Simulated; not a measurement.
All-electron atom: Fm I in [Rn] 5f12 7s1 6f1 (not the ground configuration). All-electron calculation, Dirac Kohn-Sham, PBE, spin-unpolarised, spherical densities, finite nucleus; open shells fill j = l - 1/2 first; Fermi nuclear charge, rms radius 5.89 fm (estimated from 0.836 A^(1/3) + 0.57 fm). Program: a radial shooting solver on a logarithmic mesh with Libxc functionals.

Spin-orbit splittings of the eigenvalues, e(l+1/2) - e(l-1/2), with zeta = 2 splitting/(2l+1) and mean radii in bohr:

shell,occ.,splitting (eV),zeta (eV),<r> j=l-1/2,<r> j=l+1/2
2p,6,5846,3897,0.03950,0.05089
3p,6,1376,917.4,0.1208,0.1412
3d,10,264.4,105.8,0.1211,0.1270
4p,6,373.6,249.0,0.2760,0.3147
4d,10,66.33,26.53,0.3084,0.3195
4f,14,18.42,5.263,0.3022,0.3075
5p,6,96.65,64.43,0.5844,0.6659
5d,10,14.29,5.714,0.7283,0.7562
5f,12,1.956,0.5588,1.100,1.146
6p,6,14.60,9.737,1.403,1.690
6f,1,0.0002049,0.00005854,17.00,17.01

The run behind this needed 0.21 s of wall time on one thread (processor not recorded).
